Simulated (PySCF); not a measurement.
Two species compared at the same levels of theory.

First species: C8H11P.
InChI=1S/C8H11P/c1-4-7-9(6-3)8-5-2/h1H,6-7H2,2-3H3

Second species: C8H11P.
SMILES: `CP(C)C1=CC=CC=C1`

Levels: PBE0/pcSseg-1 for dipole moment, HOMO energy, LUMO energy and HOMO–LUMO gap; GFN2-xTB for rotational constant A and rotational constant C. Geometries: GFN2-xTB. Each species is one conformer at its optimised geometry, gas phase, non-relativistic unless stated; the electronic structure was computed with PySCF and density fitting.

The conformers computed, where there is a choice (atom-mapped SMILES and torsion angles):
- `[CH:1]#[C:2][CH2:3][P:4]([C:5]#[C:6][CH3:7])[CH2:8][CH3:9]`: C2–C3–P4–C5 47°, C3–P4–C8–C9 169°
- `[CH3:1][P:2]([CH3:3])[c:4]1[cH:5][cH:6][cH:7][cH:8][cH:9]1`: C1–P2–C4–C5 -63°

```json
{"property": "dipole moment", "column X": "1.28 D", "column Y": "1.26 D"}
{"property": "HOMO energy", "column X": "-6.55 eV", "column Y": "-6.31 eV"}
{"property": "LUMO energy", "column X": "0.13 eV", "column Y": "-0.37 eV"}
{"property": "HOMO–LUMO gap", "column X": "6.68 eV", "column Y": "5.94 eV"}
{"property": "rotational constant A", "column X": "1.343 GHz", "column Y": "2.880 GHz"}
{"property": "rotational constant C", "column X": "0.797 GHz", "column Y": "0.777 GHz"}
```

**Question.** Which column belongs to which species?

**Answer.** Column X is the first species and column Y the second. The first has 20 atoms and 74 electrons, the second 20 and 74.

**Question.** How does each property change from the first species to the second?

**Answer.** dipole moment -0.02 D; HOMO energy +0.24 eV; LUMO energy -0.50 eV; HOMO–LUMO gap -0.74 eV; rotational constant A +1.537 GHz; rotational constant C -0.020 GHz.

On the first: In atomic units the dipole is 0.51 e·bohr (1 au = 2.5417 D).

On the second: A dipole of 1.26 D is allowed in C1, and pure rotational transitions are dipole-allowed. The dipole matches unit charges of opposite sign 0.26 Å apart (1 e·Å = 4.8032 D).

Of two timed runs behind this (PBE0/pcSseg-1 NMR shielding; inputs of 20 atoms), the shorter took 51 s of wall time and the longer 52 s, on one thread of Arm Neoverse V1 (where recorded). Some hosts were shared with other jobs.
